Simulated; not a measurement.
The numbers below are computed, except where a source is named.
Isoelectronic series with 54 electrons, each ion in its NIST ground configuration. Level of theory: Dirac Kohn-Sham, LDA (Slater exchange, Perdew-Wang correlation), spin-unpolarised, spherical densities, point nucleus; open shells fill j = l - 1/2 first (a radial shooting solver on a logarithmic mesh with Libxc functionals). Total energies (hartree) and mean radii <r> (bohr):

ion            configuration  E (hartree)   4d5/2   4d3/2   4p3/2   4p1/2
Xe                      [Xe]  -7444.32592  0.8826  0.8715  0.7743  0.7460
Pr5+                    [Xe]   -9230.8395  0.7133  0.7042  0.6604  0.6336
Gd10+  [Kr] 4d10 4f5 5s2 5p1  -11244.6239  0.6273  0.6178  0.5890  0.5604
Tm15+          [Kr] 4d10 4f8  -13497.4505  0.5533  0.5439  0.5277  0.4983
W20+           [Kr] 4d10 4f8  -15999.2915  0.4867  0.4777  0.4722  0.4429
Au25+          [Kr] 4d10 4f8  -18759.8945  0.4344  0.4255  0.4265  0.3969
Po30+          [Kr] 4d10 4f8  -21794.4914  0.3922  0.3834  0.3884  0.3582
Ac35+          [Kr] 4d10 4f8  -25122.1189  0.3575  0.3487  0.3562  0.3251
Pu40+          [Kr] 4d10 4f8  -28766.8647  0.3284  0.3195  0.3286  0.2964
Es45+          [Kr] 4d10 4f8  -32759.8371  0.3037  0.2946  0.3048  0.2712

Time and hardware: 10 timed runs behind this needed 0.11 to 0.15 s of wall time each (median 0.12 s), on one thread (processor not recorded).
